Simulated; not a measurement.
Geometry optimisation, DFT PBE-D3(BJ), scalar-relativistic, plane waves, PAW.

Input file:

```yaml
crystal:
  lattice:
    - [7.437405, 0.0, 0.0]
    - [0.0, 7.437405, 0.0]
    - [0.0, 0.0, 7.437405]
  atoms:
    - { symbol: O, position: [0.2944487, 0.4515927, 0.3130656] }
    - { symbol: H, position: [0.3475655, 0.5280485, 0.2220014] }
    - { symbol: H, position: [0.3443977, 0.3338755, 0.2884217] }
    - { symbol: O, position: [0.128605, 0.7958446, 0.8972436] }
    - { symbol: H, position: [0.1056971, 0.8338701, 0.7748147] }
    - { symbol: H, position: [0.2308816, 0.7159082, 0.8867909] }
    - { symbol: O, position: [0.8882503, 0.5065966, 0.7718047] }
    - { symbol: H, position: [0.8676339, 0.3783947, 0.7817449] }
    - { symbol: H, position: [1.0167327, 0.516479, 0.7529853] }
    - { symbol: O, position: [0.8914667, 0.0679375, 0.5388005] }
    - { symbol: H, position: [0.7827194, 0.1087155, 0.4798874] }
    - { symbol: H, position: [0.9729852, 0.0426232, 0.4404467] }
    - { symbol: O, position: [0.9214253, 0.7874289, 0.1944793] }
    - { symbol: H, position: [0.8487954, 0.8914926, 0.1652351] }
    - { symbol: H, position: [0.8735381, 0.6932013, 0.1184035] }
    - { symbol: O, position: [0.2257534, 0.0980888, 0.9105718] }
    - { symbol: H, position: [0.234104, 0.1922307, 0.8209776] }
    - { symbol: H, position: [0.3009994, 0.0028738, 0.8633309] }
    - { symbol: O, position: [0.4029901, 0.9082838, 0.5619302] }
    - { symbol: H, position: [0.3175078, 0.9246667, 0.4650594] }
    - { symbol: H, position: [0.414044, 0.7789693, 0.5726599] }
    - { symbol: O, position: [0.676588, 0.0635128, 0.8013381] }
    - { symbol: H, position: [0.7231423, 0.173535, 0.7494981] }
    - { symbol: H, position: [0.685194, -0.0230737, 0.704445] }
    - { symbol: O, position: [0.6267319, 0.4082921, 0.9575978] }
    - { symbol: H, position: [0.6706391, 0.5302537, 0.9701314] }
    - { symbol: H, position: [0.6135739, 0.3926053, 0.8289885] }
    - { symbol: O, position: [0.8953503, 0.2933098, 0.1176756] }
    - { symbol: H, position: [0.9509192, 0.2913377, 0.2354372] }
    - { symbol: H, position: [0.9949588, 0.2762092, 0.035546] }
    - { symbol: S, position: [0.7366362, 0.4522093, 0.4369572] }
    - { symbol: O, position: [0.636344, 0.5903527, 0.5383533] }
    - { symbol: O, position: [0.6406518, 0.3346368, 0.3089455] }
basis:
  ecutwfc: 420.0
kpoints:
  mp_grid: { grid: [1, 1, 1] }
hamiltonian:
  xc: pbe
  dispersion: d3bj
scf:
  occupations: { method: fermi_dirac, width: 0.05 }
  lower_state_search: "off"
relax:
  f_tol: 0.3
  max_steps: 15
  adjacent_minimum: "off"
output:
  write_density: true
  write_potential: true
  elf: true
  volumetric_format: npy
```

Launched with:

```bash
$ dft run input.yaml --threads 1 --pin off --max-ram 3072MiB --backend cpu --events-out ev --progress --plain --runs-dir out
```

Question: Where does it end, and by what steps?

Answer: It did not converge within its limit. Limits of this set-up: coarse k mesh. After 14 steps the energy has fallen by 6.153 eV; H23 moved furthest, 1.63 Å.

```
step  energy less start (eV)  largest force component (eV/Å)  accepted
   0                  0.0000                           1.651       yes
   1                 -1.3684                           1.367       yes
   2                 -2.0914                           3.705       yes
   3                 -2.8969                           2.188       yes
   4                 -3.4233                           1.317       yes
   5                 -3.8033                           1.078       yes
   6                 -4.2488                           0.973       yes
   7                 -4.6473                           0.848       yes
   8                 -4.9232                           1.632       yes
   9                 -5.2327                           1.256       yes
  10                 -5.4228                           2.510       yes
  11                 -5.6985                           1.841       yes
  12                 -5.9271                           0.863       yes
  13                 -6.0629                           0.406       yes
  14                 -6.1532                           0.366       yes
```

```xyz
33
Lattice="7.4374 0.0000 0.0000 0.0000 7.4374 0.0000 0.0000 0.0000 7.4374" Properties=species:S:1:pos:R:3
O 1.756 3.219 1.851
H 2.447 3.465 1.186
H 2.270 2.769 2.546
O 1.041 5.389 6.579
H 1.299 5.958 5.814
H 1.853 4.844 6.726
O 6.220 3.820 6.088
H 6.648 2.999 6.462
H 6.962 4.477 6.173
O 6.620 0.020 3.739
H 6.231 0.892 3.510
H 6.494 -0.509 2.904
O 6.487 5.952 1.328
H 5.934 6.391 0.639
H 7.324 5.788 0.839
O 2.672 1.242 6.272
H 2.475 0.798 5.410
H 3.514 0.787 6.553
O 2.044 6.800 4.327
H 1.303 6.870 3.691
H 2.712 6.192 3.942
O 5.309 0.088 6.607
H 5.993 0.705 6.962
H 5.604 -0.088 5.684
O 3.338 3.780 7.042
H 4.272 3.989 6.822
H 3.148 2.910 6.603
O 7.522 1.780 0.001
H 7.863 2.258 0.794
H 8.358 1.433 -0.392
S 5.488 4.040 3.663
O 4.365 4.944 3.936
O 5.125 2.653 3.332
```

Time of the run: 34 s on 1 thread of Intel(R) Xeon(R) Platinum 8488C (Sapphire Rapids) (shared host), peak memory 0.47 GiB.
